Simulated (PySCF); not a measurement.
Dipole moment and polarisability of `CC1=C[C@H](F)CO1`

Compound: C5H7FO.
Geometry (PBE0-D3(BJ)/def2-SVP, Å), atoms numbered from 1 in this order:
```xyz
14
C5H7FO angstrom
C      2.0946   -0.4461   -0.3654
C      0.6641   -0.1411   -0.1315
C     -0.1142    0.8488   -0.6052
C     -1.4419    0.7564    0.0621
F     -1.6017    1.7463    1.0269
C     -1.3475   -0.6221    0.7119
O      0.0270   -0.9930    0.7042
H      2.2096   -1.4562   -0.7880
H      2.5470    0.2858   -1.0452
H      2.6386   -0.4314    0.5920
H      0.2011    1.6463   -1.2743
H     -2.3111    0.8445   -0.6100
H     -1.9108   -1.3749    0.1367
H     -1.7162   -0.6005    1.7469
```

Level: wB97X-D/def2-SVPD (PySCF), static field, nuclei fixed, core orbitals frozen in the response. The polarisability tensor in these axes (au):

```
x   71.80 -6.73 -3.29
y   -6.73 61.77 -4.54
z   -3.29 -4.54 54.60
```

Task: Give the principal values, the mean and the anisotropy Δα = √{½[(α1 − α2)² + (α2 − α3)² + (α1 − α3)²]}.

Result: Principal values 50.62, 62.32 and 75.22 au; mean 62.72 au = 9.29 Å³ = 10.34 × 10⁻⁴⁰ C²·m²/J; Δα = 21.31 au (34 % of the mean).

Task: What is the dipole moment, and where does it point?

Result: (0.44, -1.19, -1.49) D, 1.96 D in size, pointing from the negative to the positive side. Measured along this direction, the outermost atoms are F5 at the negative end and H8 at the positive end.

Task: Orientational against electronic polarisability at 250 K (dilute gas, rigid molecules)?

Result: In Gaussian units μ²/3kT = 37.19 Å³ against 9.29 Å³, a ratio of 4.00; the Debye molar polarisation (4π/3)N_A(α + μ²/3kT) is 117.3 cm³/mol, leaving out the vibrational part.

Task: What would n − 1 = 2πNα be for an ideal gas of these molecules at 273.15 K and 1 atm, electronic part alone?

Result: N = p/kT = 2.6868 × 10¹⁹ cm⁻³, so n − 1 = 2π × N × 9.29 × 10⁻²⁴ cm³ = 1569 × 10⁻⁶ at long wavelengths, for an ideal gas.

Task: Directions of the eigenvectors, and the extent of the frame along each?

Result: Largest value along (0.90, -0.43, -0.05), where the nuclei span 5.07 Å; middle along (0.33, 0.75, -0.58), 4.06 Å; least along (0.29, 0.50, 0.81), 2.39 Å. The response follows the extents in order.

Task: Find the Langevin capture rate constant for NO+ (29.998 u) meeting this molecule (102.048 u), k = 2.342 × 10⁻⁹ cm³/s × √(α in Å³ / reduced mass in u).

Result: The reduced mass is 23.18 u, so k = 1.48 × 10⁻⁹ cm³/s. The formula leaves out the permanent dipole, which adds to the capture rate.

The structure is a single PBE0-D3(BJ)/def2-SVP conformer in the gas phase; no vibrational or solvent corrections.

The run behind these numbers computed excited states and ΔSCF ions as well. Hardware: one thread, Arm Neoverse V1, on a shared host. Cost: 64 s wall.
